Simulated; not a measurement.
The numbers below are computed, except where a source is named.
Q: All-electron atom: Ds34+ in [Xe] 4f14 5d(3/2: 4, 5/2: 4). Level of theory: Dirac Kohn-Sham, PBE, spin-unpolarised, spherical densities, finite nucleus; Fermi nuclear charge, rms radius 6.05 fm (estimated from 0.836 A^(1/3) + 0.57 fm) (a radial shooting solver on a logarithmic mesh with Libxc functionals). Some entries of the table are withheld. Estimate them.

| orbital | occ. | eigenvalue (eV) | r(max) (bohr) |
|---|---|---|---|
| 1s1/2 | 2 | -183246.1 | 0.005544 |
| 2s1/2 | 2 | -37734.30 | 0.03588 |
| 2p1/2 | 2 | (1) | 0.02368 |
| 2p3/2 | 4 | (2) | 0.03533 |
| 3s1/2 | 2 | -10819.16 | 0.1030 |
| 3p1/2 | 2 | (3) | 0.09381 |
| 3p3/2 | 4 | (4) | 0.1164 |
| 3d3/2 | 4 | -7252.619 | 0.08812 |
| 3d5/2 | 6 | -6839.888 | 0.09369 |
| 4s1/2 | 2 | (5) | 0.2276 |
| 4p1/2 | 2 | -3546.347 | 0.2218 |
| 4p3/2 | 4 | -2870.879 | 0.2629 |
| 4d3/2 | 4 | (6) | 0.2486 |
| 4d5/2 | 6 | (7) | 0.2592 |
| 4f5/2 | 6 | -1936.810 | 0.2116 |
| 4f7/2 | 8 | -1903.534 | 0.2161 |
| 5s1/2 | 2 | -1657.863 | 0.4481 |
| 5p1/2 | 2 | -1554.038 | 0.4513 |
| 5p3/2 | 4 | -1340.416 | 0.5209 |
| 5d3/2 | 4 | -1182.928 | 0.5313 |
| 5d5/2 | 4 | -1148.139 | 0.5490 |

A: 
(1) 2p1/2 eigenvalue (eV): -36776.47
(2) 2p3/2 eigenvalue (eV): -26992.42
(3) 3p1/2 eigenvalue (eV): -10350.08
(4) 3p3/2 eigenvalue (eV): -7991.067
(5) 4s1/2 eigenvalue (eV): -3774.707
(6) 4d3/2 eigenvalue (eV): -2514.262
(7) 4d5/2 eigenvalue (eV): -2402.023

Timing: the run behind this took 0.12 s on one thread (processor not recorded).
